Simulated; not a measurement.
Reactions of `B[SiH](C)BF`.

Computed with an electronic-structure code on PBE0-D4/def2-TZVP structures; ΔE is electronic, products minus reactants. CCSD(T)/CBS adds triple-zeta CCSD(T) − MP2 to the extrapolated MP2 energy (def2 sets, frozen cores). This one scheme is used for every species. Functionals use def2-TZVPP. B3LYP here is the variant with VWN-RPA as its local correlation; programs differ in this. For As outer-core shells are correlated without core-valence functions, which leaves a few kJ/mol of doubt a bond. Scalar relativity is left out up to krypton. Each species was taken in one conformer, which may not be the lowest.

| reaction | B3LYP-D4 (kJ/mol) | PBE-D4 (kJ/mol) |
| --- | --- | --- |
| `B[SiH](C)BF` + H₂S → `B[SiH](C)S` + `BF` | -81 | -69 |
| `B[SiH](C)BF` → `B[SiH](B)CF` | 248 | 248 |
| `B[SiH](C)BF` + `C=NCO` → `B[SiH](C)N=C` + `OCBF` | -96 | -79 |
| `B[SiH](C)BF` + H₂ → `B[SiH2]C` + `BF` | -40 | -22 |
| `B[SiH](C)BF` + `C=N` → `B[SiH](C)N=C` + `BF` | -61 | -41 |
| `B[SiH](C)BF` + `FBCF` → `FBBF` + `B[SiH](C)CF` | 35 | 45 |
| `B[SiH](C)BF` + `C[Si](O)([SiH3])S` → `B[SiH](C)[SiH3]` + `C[Si](O)(S)BF` | -3 | -3 |
| `B[SiH](C)BF` + `C#CCOC` → `B[SiH](C)C#C` + `COCBF` | -83 | -68 |
| `B[SiH](C)BF` + `[AsH3]` → `FB[AsH2]` + `B[SiH2]C` | -31 | -25 |
| `B[SiH](C)BF` + `CCO` → `CCOBF` + `B[SiH2]C` | -181 | -163 |

Q: Give the CCSD(T)/CBS values in the same order. (An estimate is asked.)

A: the program gave: -84, 253, -95, -41, -60, 33, -2, -87, -36, -179 kJ/mol.

Largest T1 diagnostic: 0.014, for `FBBF`.

Wall-clock times of runs on species here (2 to 13 atoms): PBE-D4/def2-TZVPP single point (24 runs), 0.1 to 7 s each on 2 to 4 threads, plus one NVIDIA H100 GPU for one of the runs; PBE0-D4/def2-TZVP vibrational analysis (16 runs), 0.15 s to 5.8 min each on 2 to 4 threads. They ran on various AMD EPYC and Arm Neoverse processors (where recorded). Some hosts and some GPUs were shared, so the times are rough. The program was a development build.
